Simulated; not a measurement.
Reactions of AlBH6OSi, SMILES `OB[SiH2][AlH2]`.

Gas-phase electronic energies from the program, PBE0-D4/def2-TZVP geometries. CCSD(T)/CBS is the MP2 limit (def2-TZVPP, def2-QZVPP) plus CCSD(T) − MP2 in def2-TZVPP, frozen cores. This one scheme is used for every species. DFT in def2-TZVPP. def2 core potentials past Kr. For As, Sn outer-core shells are correlated without core-valence functions, which leaves a few kJ/mol of doubt a bond. Scalar relativity is left out up to krypton. One conformer a species, not always the lowest. Close contacts that the SMILES don't draw, and that count in the energies: Al···Cl 2.59 Å in `C=C(Cl)[SiH2][AlH2]`.

| reaction | ωB97M-V (kcal/mol) | MP2/CBS(def2) (kcal/mol) |
| --- | --- | --- |
| `OB[SiH2][AlH2]` + `C=C(N)Cl` → `C=C(Cl)[SiH2][AlH2]` + `NBO` | -46.2 | -47.7 |
| `OB[SiH2][AlH2]` + `NCS` → `OBNCS` + `[AlH2][SiH3]` | -34.1 | -34.2 |
| `OB[SiH2][AlH2]` + `CCOB(C)F` → `CB(F)[SiH2][AlH2]` + `CCOBO` | 2.2 | 2.2 |
| `OB[SiH2][AlH2]` + `C[AsH]C` → `C[AsH][AlH2]` + `C[SiH2]BO` | -15.9 | -16.6 |
| `OB[SiH2][AlH2]` + `CC(C)(C)O` → `CC(C)(C)[O][AlH2]` + `OB[SiH3]` | -31.5 | -32.4 |
| `OB[SiH2][AlH2]` + `[OH][SnH2][F]` → `O[SiH2][AlH2]` + `O[BH][SnH2][F]` | -16.8 | -16.6 |
| `OB[SiH2][AlH2]` + CH₃OH → `CO[SiH2][AlH2]` + `BO` | -22.4 | -23.6 |
| `OB[SiH2][AlH2]` + `CC1N[SiH2]1` → `[AlH2][CH]1N[SiH2]1` + `C[SiH2]BO` | -8.5 | -9.4 |
| `OB[SiH2][AlH2]` + `BO` → `O[BH][AlH2]` + `OB[SiH3]` | 12.0 | 13.4 |
| `OB[SiH2][AlH2]` + `CCO` → `CCOBO` + `[AlH2][SiH3]` | -38.8 | -38.6 |

Problem. Give the CCSD(T)/CBS values in the same order. (An estimate is asked.)

Solution. The calculation gave: -45.8, -32.8, 2.5, -15.0, -30.2, -15.5, -21.8, -7.4, 12.8, -37.6 kcal/mol.

Largest T1 diagnostic: 0.015, for `OB[SiH2][AlH2]`.

Wall times of runs on species here (5 to 17 atoms): PBE0-D4/def2-TZVPP single point (26 runs), 0.65 to 11 s each on 2 to 4 threads, plus one NVIDIA H100 GPU for 2 of the runs; PBE0-D4/def2-TZVP vibrational analysis (19 runs), 13 s to 3.5 min each on 2 to 4 threads. They ran on various AMD EPYC and Arm Neoverse processors (where recorded). Some hosts and some GPUs were shared, and the program was a development build.
